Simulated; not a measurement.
## Cost against result

Saddle point of C$_{2}$H$_{7}$FZn, closed shell (C₂H₆Zn ([CH3][Zn][CH3]) + HF → CH₃FZn ([CH3][Zn][F]) + CH₄; bonds formed: Zn1–F5, C2–H4; bonds broken: Zn1–C2, H4–F5), PBE0-D4/def2-TZVP structure:

Zn1  (-0.293, -0.069, -0.210)
C2  (1.310, 1.057, 0.627)
C3  (-1.331, -1.697, -0.366)
H4  (0.432, 1.607, -0.333)
F5  (-0.413, 1.800, -1.113)
H6  (1.041, 0.924, 1.678)
H7  (1.749, 2.059, 0.559)
H8  (2.118, 0.365, 0.372)
H9  (-2.382, -1.451, -0.529)
H10  (-0.981, -2.284, -1.218)
H11  (-1.250, -2.312, 0.532)
(Å)

Barriers are electronic and count from the start structure reached by relaxing down the imaginary mode.

Program: an electronic-structure code. Basis: as named in each row. Cores are frozen in the correlated methods. The 3s and 3p shells of Cu and Zn are frozen; filled d shells are correlated. B3LYP uses VWN-RPA correlation. Extrapolation: Hartree–Fock as exp(−7.88 √X), correlation as X^−2.97.

Times are rough, for one single point on 8 threads of a shared host (Arm Neoverse V2).

The estimate by CCSD(T) at an estimated basis limit (MP2 extrapolated from triple and quadruple zeta, plus CCSD(T) − MP2 in triple zeta) is 53.3 kJ/mol.

```tsv
method	basis	time (s)	barrier (kJ/mol)	method less estimate
HF	STO-3G	under 1	143.9	90.6
SPW92	def2-SVP	under 1	-6.4	-59.6
PBE-D4	def2-SVP	under 1	14.8	-38.4
B3LYP-D4	6-31G	under 1	4.7	-48.6
PBE0-D4	def2-SVP	under 1	26.6	-26.7
SPW92	def2-TZVPP	under 1	17.0	-36.3
PBE-D4	def2-TZVPP	1	37.4	-15.9
BLYP-D4	def2-TZVPP	1	45.9	-7.3
B3LYP-D4	def2-TZVPP	2	50.1	-3.2
BHLYP-D4	def2-TZVPP	2	56.6	3.4
PBE0-D4	def2-TZVPP	2	44.6	-8.6
CAM-B3LYP-D4	def2-TZVPP	2	47.9	-5.3
PBE-D4	STO-3G	3	-10.7	-63.9
r2SCAN-D4	def2-TZVPP	3	36.3	-17.0
wB97M-V	def2-SVP	3	31.1	-22.1
r2SCAN0-D4	def2-TZVPP	3	42.8	-10.4
B2PLYP	def2-TZVPP	3	52.9	-0.4
PBE-QIDH	def2-TZVPP	3	50.4	-2.9
RPA on PBE	def2-TZVPP	3	55.8	2.5
CCSD(T)	def2-SVP	4	44.1	-9.2
wB97X-V	def2-TZVPP	4	48.7	-4.5
wB97M-V	def2-TZVPP	5	50.5	-2.7
B97M-V	def2-TZVPP	6	49.8	-3.4
MP2	def2-QZVPP	13	54.9	1.7
CCSD(T)	def2-TZVPP	110	55.4	2.2
```

All methods are single points on the PBE0-D4 structures; a negative value means that the method puts the saddle structure below the start.

The T1 diagnostic stays at or below 0.015.

Labels in which every atom is bracketed show which atoms are joined, not bond orders.
